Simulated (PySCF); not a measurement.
## Mayer bond orders and bond lengths

Species: C7H8P2.
Numbering: `[H]/[P:1]=[P:2]/[CH2:3][c:4]1[cH:5][cH:6][cH:7][cH:8][cH:9]1` (hydrogens: H10 on P1; H11, H12 on C3; H13 on C5; H14 on C6; H15 on C7; H16 on C8; H17 on C9)

Geometry (GFN2-xTB, Å), atoms numbered from 1 in this order:
```
atom  x, y, z in Å
P1     3.3978   -0.0474    0.5189
P2     2.4837   -0.4289   -1.2455
C3     1.0271   -1.4610   -0.6507
C4    -0.0631   -0.5393   -0.2029
C5    -0.1154   -0.1059    1.1165
C6    -1.1014    0.7703    1.5302
C7    -2.0463    1.2293    0.6274
C8    -1.9971    0.8082   -0.6903
C9    -1.0102   -0.0685   -1.1043
H10    4.4027    0.7221   -0.0792
H11    1.3485   -2.1110    0.1645
H12    0.6943   -2.0745   -1.4908
H13    0.6249   -0.4622    1.8207
H14   -1.1324    1.0973    2.5592
H15   -2.8172    1.9135    0.9497
H16   -2.7286    1.1652   -1.4003
H17   -0.9744   -0.3951   -2.1342
```

Bond orders from the PBE0/pcSseg-1 density (PySCF). Geometry: GFN2-xTB, one conformer, isolated molecule.

**Question.** How far do the computed orders between heavy atoms stray from the drawn ones?

**Answer.** The largest departure is 0.103, at C4–C5 (drawn aromatic, 1.397) and C9–C4 (drawn aromatic, 1.399), counting aromatic bonds as 1.5. The bonds drawn aromatic range from 1.40 to 1.46.

**Question.** Set the Mayer orders of the bonds between heavy atoms beside their lengths.

**Answer.** 
```csv
bond,drawn as,length (Å),Mayer order
P1–P2,double,2.023,1.912
P2–C3,single,1.882,0.923
C3–C4,single,1.496,1.029
C4–C5,aromatic,1.390,1.397
C5–C6,aromatic,1.382,1.458
C6–C7,aromatic,1.385,1.423
C7–C8,aromatic,1.384,1.437
C8–C9,aromatic,1.383,1.444
C9–C4,aromatic,1.390,1.399
```

By pair of heavy elements: C–C: lowest C3–C4 (1.029, 1.496 Å), highest C5–C6 (1.458, 1.382 Å).

**Question.** And the bonds to hydrogen?

**Answer.** H–P: 0.92 (1 bond); C–H: 0.93 to 0.97 (7 bonds).

**Question.** Sum the orders of all bonds at each heavy atom with more than one neighbour and set the sums beside the valence in the SMILES.

**Answer.** P1 2.829 (drawn 3), P2 2.835 (drawn 3), C3 3.827 (drawn 4), C4 3.825 (drawn 4), C5 3.819 (drawn 4), C6 3.844 (drawn 4), C7 3.829 (drawn 4), C8 3.844 (drawn 4), C9 3.816 (drawn 4). Orders between atoms that aren't bonded are not in these sums.

For a closed shell the Mayer order of atoms A and B is Σ (PS)μν (PS)νμ over the basis functions μ on A and ν on B, with P the density and S the overlap matrix.

Time and hardware: the PBE0/pcSseg-1 NMR shielding run behind this (17 atoms in its input) took 46 s on one thread (processor not recorded).
